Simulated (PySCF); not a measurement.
**Electric field gradients and quadrupole coupling constants**

Species: Ga(NHMe2)Cl3, C2H7Cl3GaN.
Cartesian coordinates in Å at the PBE0-D3(BJ)/def2-SVP level; atoms count from 1:
```
atom  x, y, z in Å
Ga1    0.1333    0.3180   -1.7446
N2     0.1805    0.3019    0.3151
C3     0.9635   -0.8377    0.8139
C4    -1.1827    0.3511    0.8634
H5     0.6641    1.1688    0.5609
H6     1.9755   -0.7892    0.3914
H7     0.4854   -1.7652    0.4698
H8     1.0098   -0.8349    1.9140
H9    -1.1656    0.3775    1.9640
H10   -1.6923    1.2408    0.4711
H11   -1.7271   -0.5409    0.5242
Cl12   2.2348    0.3243   -2.2618
Cl13  -0.9445    2.1574   -2.1154
Cl14  -0.9542   -1.5157   -2.1228
```

Field gradients from the PBE0/pcSseg-1 (pcSseg-2 on Ga) density (PySCF, non-relativistic), principal values in atomic units, ordered |Vxx| ≤ |Vyy| ≤ |Vzz|:

| atom | Vxx | Vyy | Vzz |
| --- | --- | --- | --- |
| Ga1 | -0.3109 | -0.3214 | 0.6323 |
| N2 | 0.2702 | 0.3663 | -0.6365 |
| Cl12 | -0.9068 | -1.0894 | 1.9962 |
| Cl13 | -0.9009 | -1.0748 | 1.9757 |
| Cl14 | -0.8968 | -1.0705 | 1.9674 |

Q: Find the asymmetry η = (Vxx − Vyy)/Vzz and the couplings χ = eQV/h (234.96 MHz × Q in barn × V in au), with Q(69Ga) = 0.171 b, Q(14N) = 0.02044 b, Q(35Cl) = −0.0817 b.

A: 
```
atom                       environment  nucleus     η  χzz (MHz)  χxx (MHz)  χyy (MHz)
 Ga1      gallium bonded to 3 Cl and N     69Ga  0.02      25.40     -12.49     -12.91
  N2  nitrogen bonded to 2 C, Ga and H      14N  0.15     -3.057      1.298      1.759
Cl12             chlorine bonded to Ga     35Cl  0.09     -38.32      17.41      20.91
Cl13             chlorine bonded to Ga     35Cl  0.09     -37.93      17.29      20.63
Cl14             chlorine bonded to Ga     35Cl  0.09     -37.77      17.22      20.55
```

The gradient is axial or nearly so (η below 0.05) at Ga1. The tensor is traceless: Vxx + Vyy + Vzz = 0.

Q: What is Vzz at N2 in SI units (1 au = 9.71736 × 10²¹ V/m²)?

A: -0.6365 au = -6.186 × 10²¹ V/m².

Q: And the gradient at the other heavy atoms, for which no coupling is worked out here?

A: 
| atom | environment | Vzz (au) | η |
| --- | --- | --- | --- |
| C3 | carbon bonded to N and 3 H | 0.346 | 0.14 |
| C4 | carbon bonded to N and 3 H | 0.349 | 0.14 |

Were the hydrogens deuterons (Q(2H) = 0.00286 b), χzz would run from 188 kHz (H11, H7, H10 and H6) to 239 kHz (H5).

Isolated species at its PBE0-D3(BJ)/def2-SVP geometry, gas phase. The calculation is non-relativistic, for gallium too. The small basis limits the accuracy of the gradients.

The run behind these numbers computed NMR shieldings as well. Time: 40 s of wall time (grids of density and orbitals included); peak memory 1.3 GiB. Hardware: one thread of an Arm Neoverse V2, shared host with 32 logical CPUs at a one-minute load of 11.
